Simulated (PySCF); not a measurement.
Work out the structure from these simulated measurements.

Elements present: Al, C, H, N and Si. Monoisotopic mass: 133.0867 u.

- UV, first state: lowest singlet excitation: 6.24 eV (199 nm, f = 0.015) [TDDFT B3LYP/def2-SVPD]
- Polarisability: 117.8 au [B3LYP/def2-SVPD]
- Rotational structure: rotational constants A, B, C: 2.565, 0.997, 0.879 GHz [PBE0-D3(BJ)/def2-SVP]
- 1H NMR: chemical shifts (computed TMS as zero) by class: 4.23 (2 H), 4.18 (3 H), 2.46 (9 H), -0.82 (2 H) ppm [GIAO KT2/pcSseg-1]
- UV, strongest line: among the 10 lowest singlet transitions: S3 at 6.52 eV (190 nm, f = 0.071) [TDDFT B3LYP/def2-SVPD]
- 13C NMR: chemical shifts (computed TMS as zero) by class: 48.8 (3 C), -17.4 (1 C) ppm [GIAO KT2/pcSseg-1]

Electronic properties: PySCF, gas phase, density fitting. Levels stand in brackets. Geometry: PBE0-D3(BJ)/def2-SVP, one conformer, isolated molecule. Each NMR value is the plain mean over a class of atoms that symmetry, rotation or inversion makes alike.

Q: Which formula fits the mass and the elements?

A: C4H16AlNSi (calculated 133.0867). No other formula that holds each of these elements comes within 0.0003 u with a fitting electron parity and a possible valence count.

Q: What is the compound? Reason from the data.

A: Numbering: `[CH3:1][N+:2]([CH3:3])([CH3:4])[AlH2-:5][CH2:6][SiH3:7]`. 4 carbons fall into 2 classes; from least to most shielded: N-methyl carbon [C1/C3/C4] (48.8 ppm, 3 C, up to 2.3 ppm apart in this geometry), sp3 carbon bound to silicon [C6] (-17.4 ppm). Hydrogen classes from least to most shielded: 2 H on an aluminium bonded to C, N and 2 H, Al5 (4.23 ppm), 3 H on an SiH3 silicon, Si7 (4.18 ppm), 9 H on 3 N-methyl carbons, C1/C3/C4 (2.46 ppm, a mean of values up to 1.3 ppm apart in this geometry), 2 H on an sp3 carbon bound to silicon, C6 (-0.82 ppm). The optimised geometry has point group C1 and is an asymmetric top. Structure: `C[N+](C)(C)[AlH2-][CH2][SiH3]`. The assignments are read from this structure; whether some other isomer fits the data as well wasn't checked.

Conformer computed: `[CH3:1][N+:2]([CH3:3])([CH3:4])[AlH2-:5][CH2:6][SiH3:7]`: C1–N2–Al5–C6 169°, N2–Al5–C6–Si7 53°.

Wall time of the runs with 23 atoms in the input: KT2/pcSseg-1 NMR shielding, 1.7 min; PBE0-D3(BJ)/def2-SVP geometry optimisation, 9.6 min; TDDFT B3LYP/def2-SVPD, 11 min. They ran on one thread of Arm Neoverse N1. This isn't a like-for-like benchmark. The hosts were shared with other jobs, which can slow a run.
